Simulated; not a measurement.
Wavefunction ladder for C₂H₉BSSi (`CBC[SiH2]S`)

```xyz
14

C    -0.188    1.183   -1.628
B    -0.639   -0.114   -0.890
C    -0.974   -0.150    0.626
Si    0.663   -0.263    1.539
S     2.074   -1.529    0.535
H     0.733    1.008   -2.195
H    -0.054    2.063   -0.995
H    -0.943    1.425   -2.388
H    -0.716   -1.133   -1.523
H    -1.419    0.781    0.997
H    -1.584   -1.001    0.938
H     0.438   -0.723    2.935
H     1.349    1.052    1.560
H     1.259   -2.597    0.489
```

Charge 0, multiplicity 1. The structure was optimised at the PBE0-D4/def2-TZVP level. It is one conformer, not always the lowest. Frozen core, restricted reference. CBS rows extrapolate triple and quadruple zeta; past MP2 they add the triple-zeta difference.

```json
{"basis": "def2-SVP", "HF (Eh)": "-791.87084", "MP2 corr.": "-0.60429"}
{"basis": "def2-TZVPP", "HF (Eh)": "-792.22632", "MP2 corr.": "-0.75944"}
{"basis": "def2-QZVPP", "HF (Eh)": "-792.25151", "MP2 corr.": "-0.81304"}
```

(1) Estimate the CCSD correlation energy and the (T) correction in each basis where they were run (hartree).

Results:

(1) 
```csv
basis,CCSD corr.,(T)
def2-SVP,-0.67900,-0.01976
def2-TZVPP,-0.82934,-0.03361
CBS(def2),-0.92264,as TZ
```

Wall times of runs on this molecule (14 atoms): PBE0-D4/def2-SVP single point, 1.6 s; PBE0-D4/def2-TZVPP single point, 5.5 s; PBE0-D4/def2-QZVPP single point, 15 s; MP2/def2-QZVPP single point, 43 s; PBE0-D4/def2-TZVP relaxation, 69 s; PBE0-D4/def2-TZVP vibrational analysis, 4.5 min. They ran on 4 threads of Arm Neoverse V2. The hosts were shared, and the program was a development build.
